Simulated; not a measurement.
Reactions of CH7ClOSi2, SMILES `CO[SiH2][SiH2]Cl`.

Gas-phase electronic energies from the program, PBE0-D4/def2-TZVP geometries. CCSD(T)/CBS adds triple-zeta CCSD(T) − MP2 to the extrapolated MP2 energy (def2 sets, frozen cores). This one scheme is used for every species. Each species was taken in one conformer, which may not be the lowest.

```tsv
reaction	CCSD/CBS(def2) (kJ/mol)	HF/CBS(def2) (kJ/mol)	CCSD(T)/CBS(def2) (kJ/mol)
`CO[SiH2][SiH2]Cl` + `N[SiH2]F` → `CO[SiH2]N[SiH2]F` + `[SiH3]Cl`	-80	-93	-79
`CO[SiH2][SiH2]Cl` → `CO[SiH]([SiH3])Cl`	-21	-17	-23
`CO[SiH2][SiH2]Cl` → `O[SiH2]C([SiH3])Cl`	58	80	54
`CO[SiH2][SiH2]Cl` → `C[SiH](Cl)[SiH2]O`	-103	-82	-105
`CO[SiH2][SiH2]Cl` → `CO[SiH3]` + `[SiH]Cl`	187	170	190
`CO[SiH2][SiH2]Cl` + H₂S → `S[SiH2]Cl` + `CO[SiH3]`	-66	-73	-66
`CO[SiH2][SiH2]Cl` → `[SiH3]CO[SiH2]Cl`	-8	-9	-8
`CO[SiH2][SiH2]Cl` + `C=CN[SiH3]` → `C=CN([SiH3])[SiH2]Cl` + `CO[SiH3]`	-61	-57	-63
`CO[SiH2][SiH2]Cl` → `CO[SiH2]Cl` + `[SiH2]`	205	188	210
`CO[SiH2][SiH2]Cl` → `[SiH3]Cl` + `CO[SiH]`	170	158	172
```

Largest T1 diagnostic: 0.015, for `CO[SiH]`.

Wall times of runs on species here: PBE0-D4/def2-TZVP vibrational analysis (12 runs), 0.9 s to 3.2 min each. They ran on 2 to 4 threads of various AMD EPYC and Arm Neoverse processors (where recorded), plus one NVIDIA H100 GPU for one of the runs. Some shared hosts and GPUs; development build.
